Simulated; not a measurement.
Results of a calculation; reference values are marked as such.
Species: the technetium ion Tc4+. Configuration: [Kr] 4d2 5d1 (not the ground configuration).

Level of theory: Dirac Kohn-Sham, HCTH/407, spin-unpolarised, spherical densities, point nucleus; open shells fill j = l - 1/2 first (a radial shooting solver on a logarithmic mesh with Libxc functionals).

Energy parts (hartree):
| part | energy |
|---|---|
| total | -4284.45317 |
| kinetic | 4450.34439 |
| electron-nucleus | -10273.68765 |
| Hartree | 1668.42880 |
| exchange-correlation | -129.53870 |

Orbitals (lengths in bohr, moments of r in powers of bohr; <r^-3> diverges for s and p1/2; r(90%) holds 90 % of the orbital's charge):
\begin{tabular}{lrrrr}
orbital & occ. & eigenvalue (hartree) & <r^-3> & r(90%) \\ \hline
1s1/2 & 2 & -768.3644 & - & 0.0615 \\
2s1/2 & 2 & -111.5985 & - & 0.231 \\
2p1/2 & 2 & -103.1415 & - & 0.208 \\
2p3/2 & 4 & -98.79550 & 2594 & 0.214 \\
3s1/2 & 2 & -21.20459 & - & 0.612 \\
3p1/2 & 2 & -17.94507 & - & 0.617 \\
3p3/2 & 4 & -17.21492 & 442.0 & 0.632 \\
3d3/2 & 4 & -11.44219 & 65.53 & 0.630 \\
3d5/2 & 6 & -11.30107 & 62.33 & 0.635 \\
4s1/2 & 2 & -4.69734 & - & 1.49 \\
4p1/2 & 2 & -3.71332 & - & 1.62 \\
4p3/2 & 4 & -3.59519 & 71.87 & 1.65 \\
4d3/2 & 2 & -2.07448 & 7.487 & 2.07 \\
4d5/2 & 0 & -2.05865 & 7.118 & 2.09 \\
4f5/2 & 0 & -0.80747 & 0.2482 & 4.09 \\
4f7/2 & 0 & -0.80716 & 0.2468 & 4.09 \\
5s1/2 & 0 & -1.52973 & - & 3.38 \\
5p1/2 & 0 & -1.26306 & - & 3.78 \\
5p3/2 & 0 & -1.24073 & 13.64 & 3.84 \\
5d3/2 & 1 & -0.85773 & 1.438 & 4.93 \\
5d5/2 & 0 & -0.85467 & 1.376 & 4.95 \\
6d3/2 & 0 & -0.47991 & 0.7232 & 8.16 \\
6d5/2 & 0 & -0.47837 & 0.6934 & 8.18 \\
\end{tabular}

The highest occupied level is 5d3/2 at -23.340 eV. The configuration is held as typed, so some empty levels lie below it. The density falls to 0.001 e/bohr^3 at r = 4.32 bohr. Summed over all electrons, <r^2> = 32.32 bohr^2, which gives a Langevin (diamagnetic) susceptibility term of -25.6 x 10^-6 cm^3/mol.

Run time: the run behind this took 0.17 s of wall time on one thread (processor not recorded).
